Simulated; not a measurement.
All-electron atom: the rutherfordium ion Rf+ in [Rn] 5f14 6d1 7s2. Calculated with a radial shooting solver on a logarithmic mesh with Libxc functionals: Dirac Kohn-Sham, BLYP, spin-unpolarised, spherical densities, point nucleus; open shells are shared between the two j in proportion to 2j + 1; speed of light set to 205.554 atomic units (1.5 times the physical value, a model run). Some entries of the table are withheld. Estimate them.

orbital,occ.,eigenvalue (hartree),<1/r> (bohr^-1)
1s1/2,2,-5125.267,119.8
2s1/2,2,-946.3953,29.51
2p1/2,2,-918.1374,29.50
2p3/2,4,-829.3608,25.40
3s1/2,2,-248.4856,11.30
3p1/2,2,-234.8048,11.24
3p3/2,4,-213.9741,10.14
3d3/2,4,-190.3593,10.08
3d5/2,6,-185.2968,9.806
4s1/2,2,-67.28275,5.099
4p1/2,2,-60.76779,5.013
4p3/2,4,-55.04219,4.624
4d3/2,4,-43.70591,4.477
4d5/2,6,-42.41172,4.378
4f5/2,6,(1),4.169
4f7/2,8,(2),4.130
5s1/2,2,-15.57970,2.416
5p1/2,2,(3),2.319
5p3/2,4,(4),2.159
5d3/2,4,-6.81860,1.956
5d5/2,6,-6.52516,1.915
6s1/2,2,-2.43281,1.013
6p1/2,2,-1.63302,0.9019
6p3/2,4,-1.39944,0.8311
5f5/2,6,(5),1.464
5f7/2,8,(6),1.445
6d3/2,0.4,(7),0.5560
7s1/2,2,-0.39649,0.3667
6d5/2,0.6,(8),0.5390

Answer. 
(1) 4f5/2 eigenvalue (hartree): -26.92449
(2) 4f7/2 eigenvalue (hartree): -26.53087
(3) 5p1/2 eigenvalue (hartree): -12.84631
(4) 5p3/2 eigenvalue (hartree): -11.32595
(5) 5f5/2 eigenvalue (hartree): -1.23672
(6) 5f7/2 eigenvalue (hartree): -1.18336
(7) 6d3/2 eigenvalue (hartree): -0.41229
(8) 6d5/2 eigenvalue (hartree): -0.39246

Time and hardware: the calculation behind this needed 0.31 s of wall time on one thread (processor not recorded).
